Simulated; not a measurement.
Reactions of CH4FNZn, SMILES `FC[NH][ZnH]`.

Calculated with an electronic-structure code (gas phase, PBE0-D4/def2-TZVP geometries, no zero-point term in ΔE). CCSD(T)/CBS adds triple-zeta CCSD(T) − MP2 to the extrapolated MP2 energy (def2 sets, frozen cores). This one scheme is used for every species. For Br outer-core shells are correlated without core-valence functions, which leaves a few kJ/mol of doubt a bond. Scalar relativity is left out up to krypton. Each species was taken in one conformer, which may not be the lowest.

```csv
reaction,MP2/CBS(def2) (kcal/mol)
`FC[NH][ZnH]` + `OCF` → `FC[O][ZnH]` + `NCF`,-10.0
`FC[NH][ZnH]` + `Cl[SiH2]Br` → `[ZnH][Br]` + `FCN[SiH2]Cl`,-22.6
`FC[NH][ZnH]` + CH₃OH → `C[O][ZnH]` + `NCF`,-4.5
`FC[NH][ZnH]` + `BC([SiH3])[SiH2]Cl` → `B[CH]([SiH3])[ZnH]` + `FCN[SiH2]Cl`,-10.3
`FC[NH][ZnH]` + `O[SiH2][SiH3]` → `FCO[SiH2][SiH3]` + `[NH2][ZnH]`,5.1
`FC[NH][ZnH]` + dimethylamine → `C[N](C)[ZnH]` + `NCF`,2.0
`FC[NH][ZnH]` + NH₃ → `NCF` + `[NH2][ZnH]`,0.3
`FC[NH][ZnH]` + `C=CCS` → `S[CH2][ZnH]` + `C=CNCF`,12.3
`FC[NH][ZnH]` + `BS[SiH3]` → `B[S][ZnH]` + `FCN[SiH3]`,-15.1
```

Question: Give the CCSD(T)/CBS values in the same order. (Best estimate.)

Answer: the program gave: -10.8, -23.9, -4.7, -10.4, 4.6, 2.4, 0.5, 12.2, -15.6 kcal/mol.

Largest T1 diagnostic: 0.017, for `B[S][ZnH]`.

Wall times of runs on species here (3 to 13 atoms): PBE0-D4/def2-TZVP relaxation (23 runs), 2.4 s to 2.7 min each; PBE0-D4/def2-TZVP vibrational analysis (16 runs), 7.5 s to 2.4 min each. They ran on 2 to 4 threads of various AMD EPYC, Arm Neoverse and Intel Xeon processors (where recorded). Some hosts were shared, and the program was a development build.
